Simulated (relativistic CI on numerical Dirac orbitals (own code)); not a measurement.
# Cf²¹⁺: computed level list

Method of calculation: Dirac-Coulomb-Breit CI, orbitals from a KLI potential per configuration, QED by a radiative potential, unscaled Slater integrals (own radial code, finite nucleus).

Configuration list (outside the closed core [Kr] 4d10 4f14): 5s2 5p6 5d9, 5s2 5p6 5d8 5f, 5s2 5p5 5d10, 5s2 5p6 5d8 6s, 5s2 5p6 5d8 5g, 5s 5p6 5d10, 5s2 5p5 5d9 5f, 5s2 5p6 5d8 6p, 5s2 5p6 5d7 5f 6s, 5s2 5p6 5d7 6s 6p, 5s2 5p6 5d8 6d, 5s2 5p5 5d9 5g, 5s 5p6 5d9 5f, 5s2 5p5 5d9 6s, 5s2 5p6 5d7 6s2, 5s2 5p6 5d6 5f 6s2, 5s2 5p6 5d6 5g 6s2, 5s2 5p5 5d7 5f 6s2. Double excitations out of closed p, d and f shells are left out; levels of such configurations are missing from the list, as are those of other unlisted configurations, and high levels can miss mixing partners.

The lowest level is 5s2 5p6 5d9 2D_5/2, with 100 % of that term; Hund's rules for 5s2 5p6 5d9 give 2D with J = 5/2, in agreement.

```csv
No.,Configuration,Term,J,E (cm⁻¹),%,Landé g,Lifetime (s),jj configuration (%)
1,5s2 5p6 5d9,2D,5/2,0,100,1.198,,5d5/2^5 (100)
2,5s2 5p6 5d9,2D,3/2,119371,100,0.797,3.65e-05,5d3/2^3 5d5/2^6 (100)
3,5s2 5p6 5d8 6s,4F,9/2,1014960,89,1.307,1.27e-06,5d5/2^4 6s (99)
4,5s2 5p6 5d8 6s,2F,7/2,1028889,58,1.134,7.44e-08,5d5/2^4 6s (99)
5,5s2 5p6 5d8 6s,2D,5/2,1036722,46,1.357,2.23e-07,5d5/2^4 6s (100)
6,5s2 5p6 5d8 6s,2D,3/2,1043028,51,0.982,9.11e-08,5d5/2^4 6s (99)
7,5s2 5p5 5d10,2P°,3/2,1052551,68,1.363,2.86e-10,5p3/2^3 (68)
8,5s2 5p6 5d8 6s,2S,1/2,1078713,45,2.111,1.27e-07,5d5/2^4 6s (97)
9,5s2 5p6 5d8 5f,4F°,5/2,1085004,30,1.153,4.54e-09,5d5/2^4 5f5/2 (98)
10,5s2 5p6 5d8 5f,4F°,7/2,1090472,49,1.205,1.79e-09,5d5/2^4 5f5/2 (86)
11,5s2 5p6 5d8 5f,4D°,3/2,1096718,28,1.325,5.51e-10,5d5/2^4 5f5/2 (78)
12,5s2 5p6 5d8 5f,4F°,9/2,1104965,41,1.200,1.82e-06,5d5/2^4 5f5/2 (70)
13,5s2 5p6 5d8 5f,2I°,13/2,1105780,38,1.082,,5d5/2^4 5f5/2 (98)
14,5s2 5p6 5d8 5f,2F°,5/2,1106515,37,1.139,3.23e-10,5d5/2^4 5f5/2 (84)
15,5s2 5p6 5d8 5f,4H°,11/2,1113710,43,1.132,4.19e-05,5d5/2^4 5f5/2 (86)
16,5s2 5p6 5d8 5f,4I°,15/2,1117617,86,1.180,4.36e-02,5d5/2^4 5f7/2 (99)
17,5s2 5p6 5d8 5f,2P°,1/2,1120749,45,1.261,1.06e-09,5d5/2^4 5f7/2 (99)
18,5s2 5p6 5d8 5f,4D°,7/2,1120951,34,1.187,2.44e-09,5d5/2^4 5f5/2 (64)
19,5s2 5p6 5d8 5f,2G°,9/2,1125296,49,1.091,9.59e-06,5d5/2^4 5f7/2 (70)
20,5s2 5p6 5d8 5f,2D°,3/2,1125668,48,0.971,2.53e-10,5d5/2^4 5f5/2 (85)
21,5s2 5p6 5d8 5f,4H°,13/2,1127599,68,1.177,1.60e-02,5d5/2^4 5f7/2 (97)
22,5s2 5p6 5d8 6s,4F,7/2,1133336,70,1.204,1.16e-07,5d3/2^3 5d5/2^5 6s (99)
23,5s2 5p6 5d8 6s,4F,5/2,1134970,72,1.024,2.14e-07,5d3/2^3 5d5/2^5 6s (99)
24,5s2 5p6 5d8 5f,2H°,9/2,1136857,29,1.044,2.45e-06,5d5/2^4 5f5/2 (88)
25,5s2 5p6 5d8 5f,2F°,7/2,1141196,38,1.032,1.57e-09,5d5/2^4 5f7/2 (65)
26,5s2 5p6 5d8 5f,2P°,1/2,1141970,50,0.459,6.01e-10,5d5/2^4 5f5/2 (98)
27,5s2 5p6 5d8 5f,2H°,11/2,1142474,45,1.140,9.26e-06,5d5/2^4 5f7/2 (86)
28,5s2 5p6 5d8 6s,4P,3/2,1152266,67,1.371,5.18e-07,5d3/2^3 5d5/2^5 6s (99)
29,5s2 5p6 5d8 6s,4P,5/2,1153917,43,1.245,8.28e-08,5d3/2^3 5d5/2^5 6s (100)
30,5s2 5p6 5d8 5f,2D°,5/2,1157878,30,1.133,3.18e-09,5d5/2^4 5f7/2 (66)
31,5s2 5p6 5d8 5f,2G°,9/2,1159186,42,1.123,4.50e-06,5d5/2^4 5f7/2 (89)
32,5s2 5p6 5d8 6s,2P,3/2,1164153,57,1.265,5.64e-08,5d3/2^3 5d5/2^5 6s (98)
33,5s2 5p6 5d8 6s,2G,9/2,1165858,89,1.134,9.92e-08,5d3/2^3 5d5/2^5 6s (98)
34,5s2 5p6 5d8 5f,2P°,3/2,1168313,24,1.331,1.64e-11,5d5/2^4 5f7/2 (46)
35,5s2 5p6 5d8 6s,2G,7/2,1168689,85,0.925,9.74e-08,5d3/2^3 5d5/2^5 6s (99)
36,5s2 5p6 5d8 5f,4G°,11/2,1168975,47,1.156,4.86e-05,5d5/2^4 5f7/2 (96)
37,5s2 5p6 5d8 6s,2P,1/2,1170166,69,1.282,4.85e-08,5d3/2^3 5d5/2^5 6s (99)
38,5s2 5p6 5d8 5f,2P°,3/2,1177323,34,1.205,1.99e-10,5d5/2^4 5f7/2 (91)
39,5s2 5p6 5d8 5f,4G°,7/2,1180657,41,1.049,1.16e-11,5d5/2^4 5f7/2 (44)
40,5s2 5p6 5d8 5f,2F°,5/2,1182823,36,0.932,2.01e-10,5d5/2^4 5f5/2 (66)
41,5s2 5p6 5d8 5f,4F°,5/2,1186245,30,1.063,1.10e-11,5d5/2^4 5f7/2 (48)
42,5s2 5p6 5d8 5f,4F°,3/2,1195306,78,0.520,1.96e-09,5d3/2^3 5d5/2^5 5f5/2 (92)
43,5s2 5p6 5d8 5f,2F°,7/2,1203692,40,1.160,5.70e-10,5d5/2^4 5f7/2 (93)
44,5s2 5p6 5d8 5f,4D°,1/2,1207040,48,1.074,5.28e-09,5d3/2^3 5d5/2^5 5f5/2 (93)
45,5s2 5p6 5d8 5f,4F°,5/2,1210425,39,0.930,1.62e-10,5d3/2^3 5d5/2^5 5f5/2 (84)
46,5s2 5p6 5d8 5f,4D°,3/2,1219133,44,1.128,8.39e-10,5d3/2^3 5d5/2^5 5f5/2 (88)
47,5s2 5p6 5d8 5f,4I°,11/2,1219315,61,0.978,2.98e-05,5d3/2^3 5d5/2^5 5f5/2 (94)
48,5s2 5p6 5d8 5f,2G°,9/2,1220760,39,1.059,5.20e-07,5d3/2^3 5d5/2^5 5f5/2 (83)
49,5s2 5p6 5d8 5f,4H°,7/2,1224918,27,0.964,2.76e-10,5d3/2^3 5d5/2^5 5f5/2 (88)
50,5s2 5p6 5d8 5f,4P°,1/2,1231803,48,1.465,2.12e-07,5d3/2^3 5d5/2^5 5f7/2 (77)
51,5s2 5p6 5d8 5f,2K°,13/2,1231999,67,0.990,7.01e-05,5d3/2^3 5d5/2^5 5f5/2 (77)
52,5s2 5p6 5d8 5f,4F°,9/2,1232879,39,1.169,1.67e-06,5d3/2^3 5d5/2^5 5f7/2 (79)
53,5s2 5p6 5d8 5f,2D°,5/2,1239056,52,1.107,5.05e-09,5d3/2^3 5d5/2^5 5f5/2 (81)
54,5s2 5p6 5d8 5f,2I°,13/2,1239886,41,1.085,3.13e-05,5d3/2^3 5d5/2^5 5f7/2 (79)
55,5s2 5p6 5d8 5f,4G°,9/2,1240316,30,1.003,1.05e-07,5d3/2^3 5d5/2^5 5f5/2 (88)
56,5s2 5p6 5d8 5f,2G°,7/2,1240346,34,1.093,8.98e-10,5d3/2^3 5d5/2^5 5f7/2 (82)
57,5s2 5p6 5d8 5f,2D°,3/2,1245640,35,1.090,3.84e-10,5d3/2^3 5d5/2^5 5f7/2 (92)
58,5s2 5p6 5d8 5f,4H°,11/2,1247306,46,1.143,4.16e-06,5d3/2^3 5d5/2^5 5f7/2 (94)
59,5s2 5p6 5d8 5f,2S°,1/2,1248103,35,0.909,7.48e-11,5d3/2^3 5d5/2^5 5f5/2 (67)
60,5s2 5p6 5d8 5f,2F°,7/2,1248855,71,1.077,6.52e-10,5d3/2^3 5d5/2^5 5f5/2 (54)
61,5s2 5p6 5d8 5f,2F°,5/2,1251096,32,1.171,1.46e-10,5d3/2^3 5d5/2^5 5f7/2 (84)
62,5s2 5p6 5d8 5f,2K°,15/2,1254526,86,1.084,9.48e-05,5d3/2^3 5d5/2^5 5f7/2 (99)
63,5s2 5p6 5d8 5f,4D°,3/2,1257737,47,1.167,4.80e-10,5d3/2^3 5d5/2^5 5f5/2 (63)
64,5s2 5p6 5d8 6s,4F,3/2,1261224,53,0.640,1.43e-07,5d3/2^2 5d5/2^6 6s (98)
65,5s2 5p6 5d8 5f,2F°,5/2,1261470,34,0.948,3.63e-10,5d3/2^3 5d5/2^5 5f7/2 (61)
66,5s2 5p6 5d8 5f,2H°,9/2,1262639,29,1.038,6.05e-09,5d3/2^3 5d5/2^5 5f7/2 (81)
67,5s2 5p6 5d8 5f,2G°,7/2,1264534,42,1.051,1.02e-09,5d3/2^3 5d5/2^5 5f7/2 (55)
68,5s2 5p6 5d8 5f,4G°,11/2,1266120,41,1.097,2.73e-06,5d3/2^3 5d5/2^5 5f7/2 (95)
69,5s2 5p6 5d8 6s,2F,5/2,1266802,39,1.052,6.16e-08,5d3/2^2 5d5/2^6 6s (99)
70,5s2 5p6 5d8 5f,4D°,5/2,1269780,47,1.114,2.35e-09,5d3/2^3 5d5/2^5 5f5/2 (55)
```

Energies count from the lowest computed level; ° marks odd parity; lifetimes are radiative, by E1, M1, E2, M2, E3 decay to levels of this space only; some are left blank where a channel outside the calculation adds to the decay or the decay crosses a small, uncertain gap. Filled j subshells are mostly left out of the jj labels.

The mean weight of the leading LS term, summed over parents, in these 70 levels is 50 %, and that of the leading jj configuration (from the same eigenvectors) 85 %, so jj coupling describes them better and the LS labels are nominal.

At this charge energies of transitions that change n are usually good to better than 1 %, and those within a shell (Δn = 0) to a few per cent.

LS names give the leading component of a level, which can be under half, so a name can repeat, a term be missing and a line seem to break the LS rules.

Time and hardware: the calculation behind this took 2.2 s on one thread of Intel Xeon 6975P-C (Granite Rapids). The host was shared, so the time is rough.
